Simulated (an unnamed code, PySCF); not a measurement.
Stretching the O5–H6 bond in BFH4O (SMILES BF.O) (multiplicity 1 held, fragments rigid). Energies count from the point at 0.968 Å.
Geometry at that point (charge 0, multiplicity 1):
```xyz
7

B     -0.6971     0.2421     0.1535
H     -0.9335     0.3911     1.3210
H     -1.5498    -0.1785    -0.5795
F      0.1568     1.1684    -0.4011
O      0.3463    -1.1962     0.2463
H      1.1241    -0.9713     0.7764
H      0.6629    -1.3976    -0.6458
```

R- and RO- levels are restricted; in cc, def2 and unpolarised 6-31G sets they are followed outwards from rest. Unrestricted levels (U-) break spin symmetry where that is lower. Active spaces are followed from a long bond inwards. Curves can end on different states.

Cores are frozen in the correlated methods. Rows in 6-31G* carry no dispersion term and start afresh at each structure (6-31G* with six Cartesian d functions).

Run with the unnamed code; PySCF for 6-31G* rows. Values without a source in brackets are computed.

One of these levels gives 153.20 kcal/mol for the energy at R = 3.097 Å. Which?
A. FIC-NEVPT4(SD) on CASSCF(4,3)/cc-pVTZ
B. U-HF/6-31G*
C. U-PBE/cc-pVTZ
D. R-B3LYP/cc-pVTZ

D, R-B3LYP/cc-pVTZ. The others give 88.10 (U-HF/6-31G*), 109.95 (U-PBE/cc-pVTZ), 125.84 (FIC-NEVPT4(SD) on CASSCF(4,3)/cc-pVTZ)

Doubts at one or more of the structures used: a spin-contaminated determinant (U-HF/6-31G*, U-PBE/cc-pVTZ); a restricted determinant that unrestricted orbitals would lower (R-B3LYP/cc-pVTZ); active orbitals that take no part (FIC-NEVPT4(SD) on CASSCF(4,3)/cc-pVTZ).
